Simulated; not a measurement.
The numbers below are computed, except where a source is named.
Problem. The mean radii <r> (bohr) of the occupied orbitals of an atom or ion are listed with their occupations. Code: a radial shooting solver on a logarithmic mesh with Libxc functionals. Model: Dirac Kohn-Sham, BLYP, spin-unpolarised, spherical densities, finite nucleus; Fermi nuclear charge, rms radius of each element as measured or else 0.836 A^(1/3) + 0.57 fm.

| orbital | occ. | <r> |
|---|---|---|
| 1s1/2 | 2 | 0.008990 |
| 2s1/2 | 2 | 0.03680 |
| 2p1/2 | 2 | 0.02800 |
| 2p3/2 | 4 | 0.04237 |
| 3s1/2 | 2 | 0.09839 |
| 3p1/2 | 2 | 0.09028 |
| 3p3/2 | 4 | 0.1159 |
| 3d3/2 | 4 | 0.09850 |
| 3d5/2 | 6 | 0.1053 |
| 4s1/2 | 2 | 0.2113 |
| 4p1/2 | 2 | 0.2060 |
| 4p3/2 | 4 | 0.2522 |
| 4d3/2 | 4 | 0.2430 |
| 4d5/2 | 6 | 0.2549 |
| 4f5/2 | 6 | 0.2337 |
| 4f7/2 | 8 | 0.2392 |
| 5s1/2 | 2 | 0.4149 |
| 5p1/2 | 2 | 0.4190 |
| 5p3/2 | 4 | 0.5071 |
| 5d3/2 | 4 | 0.5306 |
| 5d5/2 | 6 | 0.5555 |
| 6s1/2 | 2 | 0.8241 |
| 6p1/2 | 2 | 0.8658 |
| 5f5/2 | 6 | 0.6196 |
| 5f7/2 | 8 | 0.6339 |
| 6p3/2 | 4 | 1.076 |
| 6d3/2 | 3.6 | 1.289 |
| 6d5/2 | 5.4 | 1.369 |
| 7s1/2 | 2 | 1.835 |
| 7p1/2 | 1.66667 | 2.103 |
| 7p3/2 | 3.33333 | 2.852 |
| 7d3/2 | 0.4 | 6.894 |
| 7d5/2 | 0.6 | 7.836 |

Name the element and its charge. Open shells, if any, are shared by 2j + 1.

Solution. Z = 117, tennessine, charge 0: Ts in [Rn] 5f14 6d9 7s2 7p5 7d1. The 1s radius gives Z: for a bare nucleus <r> = (2 gamma + 1)/(2Z) with gamma = sqrt(1 - (Z/c)^2), 0.008723 bohr for Z = 117, and screening makes it slightly larger (0.008990 here). The occupations add up to 117, and the charge is Z minus that.

Time and hardware: the run behind this took 0.26 s (wall time) on one thread (processor not recorded).
